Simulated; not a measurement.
Reactions of C2H5NOSe (`NCOC=[Se]`).

Isolated molecules relaxed with PBE0-D4/def2-TZVP; ΔE leaves out vibrations. CCSD(T)/CBS adds triple-zeta CCSD(T) − MP2 to the extrapolated MP2 energy (def2 sets, frozen cores). This one scheme is used for every species, atoms too. Open shells (•) are unrestricted, without spin–orbit coupling. Spin–orbit coupling would lower the free atoms: a little for C, O; clearly for Se. For Se outer-core shells are correlated without core-valence functions, so the limit isn't a true one: a few kJ/mol of doubt a bond, and 10 to 20 or more in all where bonds break to atoms. Scalar relativity is left out up to krypton. One conformer a species, not always the lowest.

```json
{"reaction": "`NCOC=[Se]` + propane → `CCCCN` + `OC=[Se]`", "MP2/CBS(def2) (eV)": "0.17", "CCSD(T)/CBS(def2) (eV)": "0.18"}
{"reaction": "`NCOC=[Se]` → 2 C• + 5 H• + N• + O• + Se•", "MP2/CBS(def2) (eV)": "39.18", "CCSD(T)/CBS(def2) (eV)": "38.31"}
{"reaction": "`NCOC=[Se]` → `NCC(=O)[SeH]`", "MP2/CBS(def2) (eV)": "-0.44", "CCSD(T)/CBS(def2) (eV)": "-0.45"}
{"reaction": "`NCOC=[Se]` + ethanol → `CCOCN` + `OC=[Se]`", "MP2/CBS(def2) (eV)": "0.26", "CCSD(T)/CBS(def2) (eV)": "0.23"}
{"reaction": "`NCOC=[Se]` → `N=COC[SeH]`", "MP2/CBS(def2) (eV)": "0.35", "CCSD(T)/CBS(def2) (eV)": "0.28"}
```

Largest T1 diagnostic: 0.017, for `OC=[Se]`.

Wall-clock times of runs on species here (5 to 16 atoms): PBE0-D4/def2-TZVP relaxation (8 runs), 12 to 41 s each on 2 to 4 threads; PBE0-D4/def2-TZVP vibrational analysis (3 runs), 39 s to 1.7 min each on 2 threads. They ran on various Arm Neoverse and Intel Xeon processors (where recorded). Some hosts were shared, and the program was a development build.
